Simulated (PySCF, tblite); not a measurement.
Isomers of C5H15NSSi. Calculated harmonic vibrations of the isolated species, GFN2-xTB (tblite), most abundant isotopes, no scaling. This tight-binding method is rough: wavenumbers can miss measured ones by several per cent, in bad cases by 10 to 20. Modes of hydrogen on silicon and sulfur can be 10 to 20 % off. One conformer each.

Electronic energies: PBE0/pcSseg-1 single points on the GFN2-xTB geometries (PySCF, gas phase).

| SMILES | electronic energy, lowest = 0 (kJ/mol) |
| --- | --- |
| CN[SiH2]SCC(C)C | 2.1 |
| CC(C)(CN)CS[SiH3] | 79.3 |
| CC(C)CN(C)[SiH2]S | 23.2 |
| CCN[SiH2]SC(C)C | 0.0 |

Problem. How do GFN2-xTB zero-point energies change the relative energies?

Solution. 
```tsv
SMILES	ZPE (kJ/mol)	of it from modes above 1550 cm⁻¹	electronic (kJ/mol)	with ZPE, lowest = 0 (kJ/mol)	lowest mode (cm⁻¹)	rings
CCN[SiH2]SC(C)C	506.1	263.3	0.0	0.0	18	0
CN[SiH2]SCC(C)C	505.8	263.0	2.1	1.8	9	0
CC(C)CN(C)[SiH2]S	500.5	256.5	23.2	17.5	43	0
CC(C)(CN)CS[SiH3]	500.8	271.1	79.3	74.0	18	0
```

The zero-point energies span 5.6 kJ/mol, from `CC(C)CN(C)[SiH2]S` to `CCN[SiH2]SC(C)C`. The order is unchanged.

Problem. And how do the electronic energies of GFN2-xTB itself compare?

Solution. `CCN[SiH2]SC(C)C` 16.3; `CN[SiH2]SCC(C)C` 32.5; `CC(C)CN(C)[SiH2]S` 0.0; `CC(C)(CN)CS[SiH3]` 104.9 kJ/mol, lowest = 0. Against the energies above, taken from the same isomer `CCN[SiH2]SC(C)C`, the largest difference is 39.5 kJ/mol.

Wall time of the runs with 23 atoms in the input: PBE0/pcSseg-1 NMR shielding in PySCF (4 runs), 68 s to 2 min each. They ran on one thread of various Arm Neoverse and Intel Xeon processors. The hosts were shared with other jobs, which can slow a run.
